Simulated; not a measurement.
Isolated molecules relaxed with PBE0-D4/def2-TZVP; ΔE leaves out vibrations. CCSD(T)/CBS adds triple-zeta CCSD(T) − MP2 to the extrapolated MP2 energy (def2 sets, frozen cores). This one scheme is used for every species. DFT in def2-TZVPP. B3LYP here is the variant with VWN-RPA as its local correlation; programs differ in this. HSE06 is defined as in plane-wave codes. For Se outer-core shells are correlated without core-valence functions, which leaves a few kJ/mol of doubt a bond. Scalar relativity is left out up to krypton. One conformer a species, not always the lowest.

Reaction (substitution at a C–Se bond): `C[Se]BF` + H–F → fluoromethane + `FB[SeH]`

```
             level  ΔE (kJ/mol)  difference from CCSD(T)/CBS
       LDA (SPW92)         48.0                         -7.3
            PBE-D4         48.4                         -6.9
           BLYP-D4         41.5                        -13.8
         r2SCAN-D4         44.4                        -10.9
            B97M-V         39.9                        -15.4
           PBE0-D4         49.0                         -6.3
          B3LYP-D4         41.6                        -13.7
        r2SCANh-D4         45.4                         -9.9
          HSE06-D4         49.1                         -6.2
          BHLYP-D4         39.5                        -15.8
      CAM-B3LYP-D4         37.0                        -18.3
           ωB97X-V         40.6                        -14.7
           ωB97M-V         44.7                        -10.6
            B2PLYP         43.9                        -11.4
          PBE-QIDH         52.8                         -2.5
               PBE         44.3                        -11.0
            revPBE         41.7                        -13.6
              BLYP         32.8                        -22.5
            r2SCAN         43.4                        -11.9
              PBE0         45.4                         -9.9
             B3LYP         34.9                        -20.4
           r2SCANh         44.2                        -11.1
             HSE06         45.7                         -9.6
             BHLYP         33.8                        -21.5
         CAM-B3LYP         33.3                        -22.0
           LC-ωPBE         42.1                        -13.2
RPA@PBE/def2-TZVPP         44.5                        -10.8
       HF/def2-SVP         10.0                        -45.3
      MP2/def2-SVP         38.1                        -17.2
     CCSD/def2-SVP         25.2                        -30.1
  CCSD(T)/def2-SVP         27.5                        -27.8
    MP2/def2-TZVPP         63.2                          7.9
SCS-MP2/def2-TZVPP         52.5                         -2.8
   CCSD/def2-TZVPP         48.3                         -7.0
CCSD(T)/def2-TZVPP         51.9                         -3.4
     HF/def2-QZVPP         23.7                        -31.6
    MP2/def2-QZVPP         65.1                          9.8
SCS-MP2/def2-QZVPP         54.7                         -0.6
      HF/CBS(def2)         23.7                        -31.6
    CCSD/CBS(def2)         51.6                         -3.7
       CCSD(T)/CBS         55.3                            0
```

Task: What do rigid-rotor, harmonic-oscillator terms from PBE0-D4/def2-TZVP frequencies (298.15 K, 1 bar) make of the CCSD(T)/CBS value? (Best estimate.)

Result: the program gave: ΔZPE = +0.3 kJ/mol, ΔH = +52.4 kJ/mol, ΔS = 6 J/(mol·K), ΔG = +50.5 kJ/mol.

Largest T1 diagnostic among the species: 0.012.

The D4 term adds +6.7 kJ/mol with B3LYP and +3.6 kJ/mol with PBE0; it sums over pairs of atoms, weighted by their polarisabilities, and B3LYP, whose exchange is more repulsive, gets the larger term. Leaving LDA and LC-ωPBE aside and taking each functional with its dispersion term where it has one, the values spread over 15.7 kJ/mol, from CAM-B3LYP-D4 to PBE-QIDH. LDA lies +3.7 kJ/mol from PBE without D4.

CCSD(T)/CBS has its own doubt, a few kJ/mol and more with outer-core shells, so smaller differences from it don't rank the levels.

Wall-clock times of runs on species here (2 to 8 atoms): BLYP-D4/def2-TZVPP single point (4 runs), 0.15 to 1.8 s each; PBE-D4/def2-TZVPP single point (4 runs), 0.2 to 2.2 s each; HSE06-D4/def2-TZVPP single point (2 runs), 0.65 to 2.8 s each; wB97X-V/def2-TZVPP single point (4 runs), 0.4 to 6 s each; PBE0-D4/def2-TZVP relaxation (4 runs), 0.76 to 22 s each; PBE0-D4/def2-TZVP vibrational analysis (4 runs), 1.2 to 93 s each. They ran on 2 threads (processor not recorded). The program was a development build.
